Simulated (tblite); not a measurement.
Species: C3H10OSi4.
SMILES with atom numbers: `[CH:1]#[C:2][Si@@H:3]1[SiH2:4][SiH2:5][CH2:6][Si@@H:7]1[OH:8]` (hydrogens: H9 on C1; H10 on Si3; H11, H12 on Si4; H13, H14 on Si5; H15, H16 on C6; H17 on Si7; H18 on O8)

Structure optimised with GFN2-xTB, isolated species.

(1) List the bond lengths, angles and torsions at this level.

## Answers

(1) 
```json
{"bond": "C1≡C2", "length (pm)": "120.4"}
{"bond": "C2–Si3", "length (pm)": "185.8"}
{"bond": "Si3–Si4", "length (pm)": "234.3"}
{"bond": "Si4–Si5", "length (pm)": "232.5"}
{"bond": "Si5–C6", "length (pm)": "191.3"}
{"bond": "C6–Si7", "length (pm)": "191.8"}
{"bond": "Si7–O8", "length (pm)": "163.4"}
{"bond": "Si3–Si7", "length (pm)": "232.8"}
{"bond": "C1–H9", "length (pm)": "105.3"}
{"bond": "Si3–H10", "length (pm)": "147.5"}
{"bond": "Si4–H11", "length (pm)": "147.0"}
{"bond": "Si4–H12", "length (pm)": "147.1"}
{"bond": "Si5–H13", "length (pm)": "147.0"}
{"bond": "Si5–H14", "length (pm)": "147.1"}
{"bond": "C6–H15", "length (pm)": "109.4"}
{"bond": "C6–H16", "length (pm)": "109.0"}
{"bond": "Si7–H17", "length (pm)": "146.2"}
{"bond": "O8–H18", "length (pm)": "95.2"}
```

A selection of angles:
```json
{"angle": "C2–C1–H9", "degrees": "178.7"}
{"angle": "C1–C2–Si3", "degrees": "176.2"}
{"angle": "C2–Si3–Si4", "degrees": "110.5"}
{"angle": "C2–Si3–Si7", "degrees": "108.6"}
{"angle": "C2–Si3–H10", "degrees": "102.8"}
{"angle": "Si4–Si3–Si7", "degrees": "101.5"}
{"angle": "Si4–Si3–H10", "degrees": "117.2"}
{"angle": "Si7–Si3–H10", "degrees": "116.2"}
{"angle": "Si3–Si4–Si5", "degrees": "100.8"}
{"angle": "Si3–Si4–H11", "degrees": "114.1"}
{"angle": "Si3–Si4–H12", "degrees": "112.8"}
{"angle": "Si5–Si4–H11", "degrees": "113.9"}
{"angle": "Si5–Si4–H12", "degrees": "112.5"}
{"angle": "H11–Si4–H12", "degrees": "103.2"}
{"angle": "Si4–Si5–C6", "degrees": "104.6"}
{"angle": "Si4–Si5–H13", "degrees": "117.5"}
{"angle": "Si4–Si5–H14", "degrees": "113.0"}
{"angle": "C6–Si5–H13", "degrees": "108.1"}
{"angle": "C6–Si5–H14", "degrees": "107.7"}
{"angle": "H13–Si5–H14", "degrees": "105.6"}
{"angle": "Si5–C6–Si7", "degrees": "115.9"}
{"angle": "Si5–C6–H15", "degrees": "107.6"}
{"angle": "Si5–C6–H16", "degrees": "109.5"}
{"angle": "Si7–C6–H15", "degrees": "107.9"}
{"angle": "Si7–C6–H16", "degrees": "110.0"}
{"angle": "H15–C6–H16", "degrees": "105.4"}
{"angle": "C6–Si7–O8", "degrees": "111.8"}
{"angle": "C6–Si7–H17", "degrees": "110.3"}
{"angle": "O8–Si7–H17", "degrees": "98.8"}
{"angle": "Si3–Si7–C6", "degrees": "103.1"}
{"angle": "Si3–Si7–O8", "degrees": "115.0"}
{"angle": "Si3–Si7–H17", "degrees": "118.2"}
{"angle": "Si7–O8–H18", "degrees": "122.4"}
```

Torsions: C2–Si3–Si4–Si5 -111° (anticlinal); Si3–Si4–Si5–C6 17° (synperiplanar); Si4–Si5–C6–Si7 -38° (synclinal); Si5–C6–Si7–O8 165° (antiperiplanar); C2–Si3–Si7–C6 93° (anticlinal); H18–O8–Si7–C6 -65° (synclinal).

Si4 (SiH2 silicon) is distorted tetrahedral (angles from 100.8° to 114.1°). The 5-membered ring Si3–Si4–Si5–C6–Si7 has internal angles of 100.8° to 115.9°; it is puckered, 0.20 Å rms from its mean plane, widest ring torsion 41°. Si7 (oxygen-bound silicon) is distorted tetrahedral (angles from 98.8° to 118.2°). Si5 (SiH2 silicon) is distorted tetrahedral (angles from 104.6° to 117.5°). The C–Si distances run from 1.858 Å (C2–Si3, drawn single) to 1.918 Å (C6–Si7, drawn single), a spread of 0.060 Å. Si3 (SiH silicon) is distorted tetrahedral (angles from 101.5° to 117.2°).

Point group: C1 (no symmetry element, even within 0.4 Å). Its GFN2-xTB frequencies are all real (lowest 29 cm⁻¹). The numbers are those of one conformer (C6–Si7–O8–H -65°, C2–Si3–Si4–Si5 -111°, Si3–Si4–Si5–C6 17°, Si4–Si5–C6–Si7 -38°, Si5–C6–Si7–O8 165°).

All values are computed, not measured.

Wall-clock times with 18 atoms in the input: GFN2-xTB harmonic vibrations run, 3.8 s; GFN2-xTB geometry optimisation, 4.3 s. They ran on one thread of Intel Xeon at 2.5 GHz. This isn't a like-for-like benchmark. The hosts were shared with other jobs.
